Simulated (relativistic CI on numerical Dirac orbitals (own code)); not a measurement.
# Hyperfine structure of Th32+, mass number 229

Method of calculation: Dirac-Coulomb-Breit CI, separate exchange-only KLI orbitals for each configuration, model QED (radiative potential, 1s self-energy scaled to tabulated hydrogen-like ionisation energies), unscaled Slater integrals (own radial code, finite nucleus).

CI space (outside the closed core [Ar] 3d10): 4s2 4p6 4d10 4f12, 4s2 4p6 4d10 4f11 5s, 4s2 4p6 4d9 4f13, 4s2 4p6 4d10 4f10 5s2, 4s2 4p6 4d10 4f11 5p, 4s2 4p6 4d8 4f14, 4s2 4p6 4d10 4f10 5s 5p, 4s2 4p5 4d10 4f13, 4s2 4p6 4d9 4f12 5s, 4s2 4p6 4d10 4f11 5f, 4s 4p6 4d10 4f13, 4s2 4p6 4d10 4f11 6s, 4s2 4p4 4d10 4f14, 4s2 4p6 4d10 4f11 6p, 4s2 4p5 4d9 4f14, 4p6 4d10 4f14. Levels of other configurations are missing.

Nuclear spin I = 5/2, μ = 0.46 μN, Q = 3.11 b (tables of Stone and Pyykkö). The electronic factors are computed for point nuclear moments, without core polarisation or the Bohr-Weisskopf and QED corrections.

| Level | E (eV) | A (MHz) | B (MHz) |
| --- | --- | --- | --- |
| 4s2 4p6 4d10 4f12 3H_6 | 0.0000 | 894.1 | -33800 |
| 4s2 4p6 4d10 4f12 3F_4 | 1.5097 | 898.2 | 3260 |
| 4s2 4p6 4d10 4f12 1D_2 | 6.6224 | 985.7 | 19700 |
| 4s2 4p6 4d10 4f12 3H_5 | 9.4709 | 1196 | -29800 |
| 4s2 4p6 4d10 4f12 3F_3 | 11.6717 | 1060 | 9090 |
| 4s2 4p6 4d10 4f12 3P_2 | 16.4120 | 908.5 | 8790 |
| 4s2 4p6 4d10 4f12 1I_6 | 18.2597 | 1228 | -65800 |
| 4s2 4p6 4d10 4f12 3P_1 | 19.7720 | -85.36 | -10000 |

Levels with J = 0, under 50 % of one LS term, or S terms without an open s electron are left out. Small factors come from cancelling terms and can be off by tens of per cent or more.

At this charge energies of transitions that change n are usually good to better than 1 %, and those within a shell (Δn = 0) to a few per cent. Terms inside the open d or f shell come out 10 to 20 % too wide with unscaled integrals.

Give the hyperfine levels of 4s2 4p6 4d10 4f12 3H_6 relative to its centre of gravity.

With K = F(F + 1) − I(I + 1) − J(J + 1), E = AK/2 + B[¾K(K + 1) − I(I + 1)J(J + 1)]/[2I(2I − 1)J(2J − 1)]: F = 7/2: -29100, F = 9/2: -14700, F = 11/2: -1322, F = 13/2: 8488, F = 15/2: 11730, F = 17/2: 4952 MHz.

LS names give the leading component of a level, which can be under half, so a name can repeat, a term be missing and a line seem to break the LS rules.

Run time: the calculation behind this needed 3.4 s of wall time on one thread (processor not recorded).
